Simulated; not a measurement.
The nickel ion Ni3+, 25 electrons, occupied as [Ar] 3d7. Method: Dirac Kohn-Sham, BLYP, spin-unpolarised, spherical densities, finite nucleus; open shells are shared between the two j in proportion to 2j + 1; Fermi nuclear charge, rms radius 3.7757 fm; computed with a radial shooting solver on a logarithmic mesh with Libxc functionals.

Spin-orbit splittings of the eigenvalues, e(l+1/2) - e(l-1/2), with zeta = 2 splitting/(2l+1) and mean radii in bohr:

\begin{tabular}{lrrrrr}
shell & occ. & splitting (eV) & zeta (eV) & <r> j=l-1/2 & <r> j=l+1/2 \\ \hline
2p & 6 & 17.50 & 11.67 & 0.2131 & 0.2163 \\
3p & 6 & 2.260 & 1.507 & 0.7628 & 0.7724 \\
3d & 7 & 0.2715 & 0.1086 & 0.8956 & 0.8999 \\
\end{tabular}

The run behind this took 0.08 s on one thread (processor not recorded).
